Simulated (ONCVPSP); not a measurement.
## Building the ONCV potential for Bi (LDA (Perdew-Wang 92), fully relativistic).

* Element: Bi (Z = 83)
* Generator: ONCVPSP 4.0.1
* Type: optimised norm-conserving Vanderbilt (ONCV)
* Functional: LDA (Perdew-Wang 92)
* Relativity: fully relativistic
* Frozen core: [Xe] 4f14
* Valence charge: 15
* Reference configuration: 5d10 6s1.75 6p3.25
* Partial waves: 6s: rc 1.45 bohr, ncon 5, nbas 8, qcut 3.5 1/bohr, 2 projectors, debl 3.9 Ha; 6p: rc 1.90 bohr, ncon 5, nbas 9, qcut 4.8 1/bohr, 2 projectors, debl 1.2 Ha; 5d: rc 1.75 bohr, ncon 4, nbas 8, qcut 7.6 1/bohr, 2 projectors, debl 2.5 Ha
* Local potential: polynomial inside 1.10 bohr (lpopt 3, dvloc0 0 Ha)
* Core correction: polynomial model core, fcfact 0.3

Open shells are filled in proportion to 2j + 1.

Does this generation succeed?

No. ONCVPSP 4.0.1 stopped with "optimize: ERROR ps0norm > uunorm, code will stop": the continuity conditions at rc already need more norm inside rc than the all-electron wave has, so norm conservation cannot be met. It happened in the s channel.

The ONCVPSP run behind this lasted 0.49 s of wall time on one thread (processor not recorded).
